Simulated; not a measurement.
`N[SiH](F)[CH2][AlH2]` + `[OH][SnH3]` → `N[SiH](F)[O][SnH3]` + `[CH3][AlH2]`  (ligand exchange at the Si–C bond)

Gas-phase electronic energies from the program, PBE0-D4/def2-TZVP geometries. CBS: MP2 limit from def2 TZ/QZ plus the TZ coupled-cluster correction, frozen cores. This one scheme is used for every species. DFT in def2-TZVPP. Elements past krypton have def2 core potentials. For Sn outer-core shells are correlated without core-valence functions, which leaves a few kJ/mol of doubt a bond. One conformer a species, not always the lowest. Close contacts that the SMILES don't draw, and that count in the energies: Al···F 2.03 Å in `N[SiH](F)[CH2][AlH2]`.

```csv
level,ΔE (eV)
B2PLYP,-1.05
PBE0,-0.90
```

Task: What does CCSD(T)/CBS give? (An estimate is asked.)

Result: Computed: -1.01 eV. The listed levels differ from it by -0.04, 0.11 eV.

Largest T1 diagnostic among the species: 0.014.

From PBE to PBE0 (25 % exact exchange), in def2-TZVPP and without D4, ΔE moves by −0.06 eV. In def2-TZVPP, CCSD(T) changes the Hartree–Fock value by +0.30 eV (the triples alone add +0.05 eV) and MP2 changes it by +0.31 eV.

CCSD(T)/CBS has its own doubt, a few kJ/mol and more with outer-core shells, so smaller differences from it don't rank the levels.

Wall times of runs on species here (6 to 12 atoms): PBE0-D4/def2-TZVPP single point (4 runs), 0.8 to 6 s each; PBE0-D4/def2-TZVP vibrational analysis (2 runs), 21 to 36 s each. They ran on 2 to 4 threads of various AMD EPYC and Arm Neoverse processors (where recorded). Some hosts were shared with other jobs. The program was a development build.
